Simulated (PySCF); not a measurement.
The same groups moved round the core (thiophene fluoro+boryl). Isolated molecules, 0 K electronic values unless said otherwise. One relaxed conformer stands for each flexible species; it need not be the lowest. Strings in code marks are SMILES.

The LUMO from two functionals at the same geometries (B3LYP-D3(BJ)/def2-SVP), both in PySCF: PBE-D3(BJ)/def2-TZVP and B3LYP-D3(BJ)/def2-TZVP. B3LYP has the VWN-RPA correlation part, as in Gaussian. 

```json
[
 {"species": "`Bc1ccc(F)s1`", "B3LYP-D3(BJ)/def2-TZVP (eV)": "-2.31"},
 {"species": "`Bc1ccsc1F`", "B3LYP-D3(BJ)/def2-TZVP (eV)": "-2.17"},
 {"species": "`Bc1csc(F)c1`", "B3LYP-D3(BJ)/def2-TZVP (eV)": "-2.26"},
 {"species": "`Bc1cscc1F`", "B3LYP-D3(BJ)/def2-TZVP (eV)": "-2.28"},
 {"species": "`Bc1sccc1F`", "B3LYP-D3(BJ)/def2-TZVP (eV)": "-2.35"}
]
```

Task: What does PBE-D3(BJ)/def2-TZVP give for each?

Result: 
- `Bc1ccc(F)s1`: -2.95
- `Bc1ccsc1F`: -2.85
- `Bc1csc(F)c1`: -2.94
- `Bc1cscc1F`: -2.97
- `Bc1sccc1F`: -3.00
Over these rows, drawn at random from the members with no instability flagged (it was tested for open shells, ions and some series alone), PBE minus B3LYP-D3(BJ): mean -0.67 eV, from -0.68 eV to -0.64 eV.
